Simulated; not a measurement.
Valence configurations of Mc I (all share [Rn]). Method: Dirac Kohn-Sham, PBE, spin-unpolarised, spherical densities, point nucleus; open shells fill j = l - 1/2 first; computed with a radial shooting solver on a logarithmic mesh with Libxc functionals. Energies are relative to 5f14 6d10 7s2 7p3; eigenvalues in eV.

[
 {"valence": "5f14 6d10 7s2 7p3", "E (eV)": "0.000", "e(5f5/2)": "-112.19", "e(5f7/2)": "-104.27", "e(6d3/2)": "-22.369", "e(6d5/2)": "-17.503", "e(7p1/2)": "-7.374"},
 {"valence": "5f14 6d10 7s1 7p4", "E (eV)": "15.063", "e(5f5/2)": "-115.04", "e(5f7/2)": "-107.12", "e(6d3/2)": "-24.962", "e(6d5/2)": "-20.008", "e(7p1/2)": "-8.983"},
 {"valence": "5f14 6d9 7s2 7p4", "E (eV)": "16.283", "e(5f5/2)": "-117.09", "e(5f7/2)": "-109.16", "e(6d3/2)": "-26.231", "e(6d5/2)": "-21.158", "e(7p1/2)": "-9.359"},
 {"valence": "5f13.5 6d10 7s2 7p3.5", "E (eV)": "52.247", "e(5f5/2)": "-118.35", "e(5f7/2)": "-110.34", "e(6d3/2)": "-25.098", "e(6d5/2)": "-19.982", "e(7p1/2)": "-8.463"},
 {"valence": "5f13 6d10 7s2 7p4", "E (eV)": "107.27", "e(5f5/2)": "-124.52", "e(5f7/2)": "-116.43", "e(6d3/2)": "-27.813", "e(6d5/2)": "-22.450", "e(7p1/2)": "-9.520"},
 {"valence": "5f13 6d9.5 7s2 7p4.5", "E (eV)": "117.03", "e(5f5/2)": "-126.98", "e(5f7/2)": "-118.88", "e(6d3/2)": "-29.715", "e(6d5/2)": "-24.248", "e(7p1/2)": "-10.468"},
 {"valence": "5f13 6d9 7s2 7p5", "E (eV)": "127.44", "e(5f5/2)": "-129.41", "e(5f7/2)": "-121.31", "e(6d3/2)": "-31.577", "e(6d5/2)": "-26.008", "e(7p1/2)": "-11.386"},
 {"valence": "5f12.5 6d9.5 7s2 7p5", "E (eV)": "175.84", "e(5f5/2)": "-133.18", "e(5f7/2)": "-124.99", "e(6d3/2)": "-32.410", "e(6d5/2)": "-26.696", "e(7p1/2)": "-11.480"},
 {"valence": "5f12.5 6d9 7s2 7p5.5", "E (eV)": "187.23", "e(5f5/2)": "-135.62", "e(5f7/2)": "-127.43", "e(6d3/2)": "-34.260", "e(6d5/2)": "-28.445", "e(7p1/2)": "-12.380"},
 {"valence": "5f12 6d10 7s1 7p6", "E (eV)": "244.47", "e(5f5/2)": "-139.56", "e(5f7/2)": "-131.28", "e(6d3/2)": "-35.538", "e(6d5/2)": "-29.600", "e(7p1/2)": "-12.938"}
]

A standard periodic table (an extrapolation for this element) lists [Rn] 5f14 6d10 7s2 7p3 as the ground configuration; this level of theory agrees among the configurations tried. The energies are those of spherical spin-averaged densities, not of single terms.

Time and hardware: 10 timed runs behind this took 0.27 to 0.48 s of wall time each (median 0.28 s), on one thread (processor not recorded).
